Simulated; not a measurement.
All-electron atom: the dubnium ion Db2+ in [Rn] 5f14 6d1.75 7s1 6f0.25 (fractional occupations, a model configuration).

Calculated with a radial shooting solver on a logarithmic mesh with Libxc functionals: non-relativistic Kohn-Sham, PBE, spin-polarised, spherical densities, point nucleus; open shells are filled with parallel spins first (spin-orbit coupling, left out, can overturn this in heavy ions); relativity is left out, which matters for an element this heavy.

Energy parts (eV):
part                       energy
total                  -955925.76
kinetic                 955759.07
electron-nucleus      -2266217.65
Hartree                 369251.45
exchange-correlation    -14718.63

Orbitals (lengths in bohr, moments of r in powers of bohr; r(max) is where P^2 peaks):
orbital,occ.,eigenvalue (eV),r(max),<r>,<r^2>,<1/r>
1s up,1,-132205.7,0.009558,0.01439,0.0002765,104.4
1s down,1,-132205.7,0.009558,0.01439,0.0002765,104.4
2s up,1,-23565.74,0.05153,0.05992,0.004203,24.91
2s down,1,-23565.68,0.05153,0.05992,0.004203,24.91
2p up,3,-22902.29,0.03981,0.05045,0.003075,24.96
2p down,3,-22902.24,0.03981,0.05045,0.003075,24.96
3s up,1,-6213.108,0.1381,0.1477,0.02482,9.925
3s down,1,-6213.089,0.1381,0.1477,0.02482,9.925
3p up,3,-5878.759,0.1290,0.1396,0.02249,9.898
3p down,3,-5878.741,0.1290,0.1396,0.02249,9.898
3d up,5,-5253.845,0.1000,0.1203,0.01681,9.866
3d down,5,-5253.813,0.1000,0.1203,0.01681,9.866
4s up,1,-1690.721,0.2961,0.3079,0.1065,4.616
4s down,1,-1690.686,0.2961,0.3079,0.1065,4.616
4p up,3,-1529.037,0.2918,0.3053,0.1054,4.548
4p down,3,-1528.999,0.2918,0.3053,0.1054,4.548
4d up,5,-1225.620,0.2778,0.2974,0.1013,4.417
4d down,5,-1225.575,0.2778,0.2974,0.1013,4.417
4f up,7,-799.4873,0.2298,0.2769,0.08842,4.225
4f down,7,-799.4456,0.2298,0.2769,0.08842,4.225
5s up,1,-395.2725,0.5883,0.6136,0.4202,2.230
5s down,1,-395.1924,0.5883,0.6137,0.4202,2.230
5p up,3,-327.2753,0.6000,0.6321,0.4479,2.144
5p down,3,-327.1960,0.6000,0.6321,0.4478,2.144
5d up,5,-205.2123,0.6267,0.6797,0.5234,1.953
5d down,5,-205.1229,0.6267,0.6795,0.5230,1.954
6s up,1,-71.3212,1.243,1.362,2.067,0.9472
6s down,1,-70.3835,1.239,1.354,2.044,0.9532
5f up,7,-55.6638,0.6976,0.8467,0.8459,1.540
5f down,7,-55.4395,0.6973,0.8435,0.8381,1.544
6p up,3,-51.5228,1.344,1.507,2.544,0.8493
6p down,3,-50.3772,1.338,1.496,2.508,0.8564
6d up,1.75,-22.6662,1.700,2.046,4.788,0.6167
6d down,0,-21.0622,1.681,2.024,4.684,0.6246
7s up,1,-17.9201,2.955,3.237,11.64,0.3856
7s down,0,-16.0521,2.936,3.204,11.40,0.3889
6f up,0.25,-5.9799,4.423,5.231,31.39,0.2294

The highest occupied level is 6f up at -5.980 eV. The configuration is held as typed, so some empty levels lie below it. The electron density at the nucleus is 8.393e+05 e/bohr^3.

The run behind this took 0.28 s of wall time on one thread (processor not recorded).
